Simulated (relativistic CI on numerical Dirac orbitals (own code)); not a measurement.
Og41+: sensitivity of the levels to the model

Base calculation: Dirac-Coulomb-Breit CI, KLI orbitals optimised for each configuration, QED by a radiative potential, unscaled Slater integrals.

Configuration list (outside the closed core [Kr] 4d10 4f14): 5s²5p⁶5d⁹, 5s²5p⁶5d⁸5f, 5s²5p⁵5d¹⁰, 5s²5p⁶5d⁸6s, 5s²5p⁶5d⁸5g, 5s²5p⁵5d⁹5f, 5s5p⁶5d¹⁰, 5s²5p⁶5d⁷5f6s, 5s²5p⁶5d⁸6p, 5s²5p⁵5d⁹5g, 5s5p⁶5d⁹5f, 5s²5p⁶5d⁷6s6p, 5s²5p⁶5d⁸6d, 5s²5p⁵5d⁹6s, 5s²5p⁶5d⁷6s², 5s²5p⁶5d⁶5f6s², 5s²5p⁶5d⁶5g6s², 5s²5p⁵5d⁷5f6s². Double excitations out of closed p, d and f shells are left out; levels of such configurations are missing from the list, as are those of other unlisted configurations, and high levels can miss mixing partners.

The lowest level and the first level of each name with at least 55 % of one term (blank where a level has no safe partner in the second run):

```csv
Level,Base (cm⁻¹),Shift (cm⁻¹)
5s²5p⁶5d⁹ ²D5/2,0,0
5s²5p⁶5d⁹ ²D3/2,420831,-642
5s²5p⁶5d⁸5f ⁴I°15/2,1946644,+4315
5s²5p⁶5d⁸5f ⁴H°13/2,1963121,+2751
5s²5p⁶5d⁸5f ⁴F°3/2,2225752,
5s²5p⁶5d⁸5f ⁴I°11/2,2262323,+3288
5s²5p⁶5d⁸5f ²K°13/2,2281277,+1461
5s²5p⁶5d⁸6s ⁴F9/2,2315105,+766
5s²5p⁶5d⁸6s ²F7/2,2338280,-1482
5s²5p⁶5d⁸5f ²I°11/2,2342787,-4665
5s²5p⁶5d⁸5f ⁴I°13/2,2367756,+3727
5s²5p⁶5d⁸5f ²K°15/2,2389298,+1586
```

At this charge energies of transitions that change n are usually good to better than 1 %, and those within a shell (Δn = 0) to a few per cent.

(1) One thing was changed in a second run, which moved the levels as shown. Which?
A. Breit term removed
B. QED terms removed
C. valence Slater integrals scaled by 0.9
D. only the first 3 configurations
E. configuration mixing switched off

## Answers

(1) C. Valence Slater integrals scaled by 0.9. Scaling acts on the splittings between terms and on the mixing, and leaves the fine structure of pure LS terms nearly alone; in jj coupling it moves the levels of one term differently.

LS names give the leading component of a level, which can be under half, so a name can repeat, a term be missing and a line seem to break the LS rules.

Cost: of two timed runs behind this, the shorter took 4 s of wall time and the longer 4.2 s, on one thread of Intel Xeon Platinum 8375C (Ice Lake). The hosts were shared with other jobs, which can slow a run.
